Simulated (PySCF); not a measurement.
Proton-shift isomers of Oc1ccncc1. All species are isolated molecules in the gas phase. One relaxed conformer stands for each flexible species; it need not be the lowest. Strings in code marks are SMILES.

Level of theory: PySCF with PBE-D3(BJ)/def2-TZVP // B3LYP-D3(BJ)/def2-SVP. All candidates: neutral, multiplicity 1. Excitations are Tamm–Dancoff values on a coarser integration grid. The basis has no diffuse functions, so Rydberg states are missing or too high.

```yaml
HOMO: -5.81 eV
LUMO: -3.39 eV
S1 excitation (TDA): 2.53 eV
```

### Question
Say which member has these values.
A. `Oc1ccncc1` (H–O–C–C torsion 0°)
B. `O=C1C=CN=CC1`
C. `O=c1cc[nH]cc1`

### Answer
B, `O=C1C=CN=CC1`. The others give `O=c1cc[nH]cc1`: -4.93 eV, -1.51 eV, 3.49 eV; `Oc1ccncc1` (H–O–C–C torsion 0°): -5.84 eV, -1.48 eV, 4.40 eV
